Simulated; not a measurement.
Reactions of H$_{4}$O$_{2}$Si$_{2}$, SMILES `O[Si]O[SiH3]`.

Isolated molecules relaxed with PBE0-D4/def2-TZVP; ΔE leaves out vibrations. CCSD(T)/CBS is the MP2 limit (def2-TZVPP, def2-QZVPP) plus CCSD(T) − MP2 in def2-TZVPP, frozen cores. Small cases extrapolate CCSD(T) itself. Double bonds are as drawn, so ΔE can hold a change between cis and trans. Functionals use def2-TZVPP. B3LYP here is the variant with VWN-RPA as its local correlation; programs differ in this. For Ge outer-core shells are correlated without core-valence functions, which leaves a few kJ/mol of doubt a bond. Scalar relativity is left out up to krypton. One conformer a species, not always the lowest. Close contacts that the SMILES don't draw, and that count in the energies: H···Al 1.98 Å in `[CH3][AlH][SiH2]S[SiH3]`.

```
                                                                   reaction  B3LYP-D4 (kJ/mol)  HF/CBS(def2) (kJ/mol)
     `O[Si]O[SiH3]` + `[NH2][GeH2][OH]` → `[OH][GeH2][NH][SiH3]` + `O[Si]O`                 37                     48
`O[Si]O[SiH3]` + `[CH3][AlH][SiH2]S` → `[CH3][AlH][SiH2]S[SiH3]` + `O[Si]O`                 23                     66
                          `O[Si]O[SiH3]` + `CNC` → `CN(C)[Si]O` + `O[SiH3]`                 54                     77
                    `O[Si]O[SiH3]` + `N[SiH3]` → `[SiH3]N[SiH3]` + `O[Si]O`                 45                     55
                  `O[Si]O[SiH3]` + `C/C=C\F` → `C/C=C(\F)[SiH3]` + `O[Si]O`                102                    124
      `O[Si]O[SiH3]` + `B[CH](C)[GeH3]` → `B[CH]([SiH3])[GeH3]` + `CO[Si]O`                130                    138
                             `O[Si]O[SiH3]` + CH₃OH → `CO[Si]O` + `O[SiH3]`                 12                     17
                                 `O[Si]O[SiH3]` + H₂ → `O[SiH]` + `O[SiH3]`                163                    150
                                `O[Si]O[SiH3]` + H₂O → `O[Si]O` + `O[SiH3]`                 15                     14
                `O[Si]O[SiH3]` + `NN[SiH3]` → `NN([SiH3])[SiH3]` + `O[Si]O`                 46                     62
```

(1) Give the CCSD(T)/CBS values in the same order. (Best estimate.)

Largest T1 diagnostic: 0.016, for `O[SiH]`.

Extrapolated directly: `O[Si]O[SiH3]` + `N[SiH3]` → `[SiH3]N[SiH3]` + `O[Si]O`.

Results:

(1) Computed: 33, 15, 53, 42, 100, 132, 11, 159, 15, 41 kJ/mol.

Wall times of runs on species here (2 to 14 atoms): PBE0-D4/def2-TZVPP single point (22 runs), 0.05 to 5 s each on 2 to 4 threads; CCSD(T)/def2-QZVPP single point (8 runs), 0.15 s to 2.1 min each on 2 to 4 threads, plus one NVIDIA H100 GPU for 2 of the runs; PBE0-D4/def2-TZVP relaxation (22 runs), 0.15 to 96 s each on 2 to 4 threads; PBE0-D4/def2-TZVP vibrational analysis (17 runs), 0.15 s to 3.8 min each on 2 to 4 threads. They ran on various AMD EPYC, Arm Neoverse and Intel Xeon processors (where recorded). Some hosts and some GPUs were shared, so the times are rough. The program was a development build.
